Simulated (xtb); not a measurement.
HNaO (SMILES [OH][Na]), singlet, geometry from GFN2-xTB (such geometries of metal compounds can be far from the true shape).

Here is a job for xtb.
```
$ xtb mol.xyz --gfn 1 --vomega --json

# file mol.xyz
3

Na    -0.60708701    -0.34567032    -0.49916222
O      0.68596288     0.34473088     0.56471073
H      1.19025406     1.04452643     0.97309857
```

**Question.** Predict the vertical ionisation energy (with the method's empirical shift) from GFN1-xTB run with xtb.

**Answer.** 10.22 eV

**Question.** Estimate the vertical electron affinity (with the method's empirical shift) that GFN1-xTB returns for this input.

**Answer.** -3.03 eV
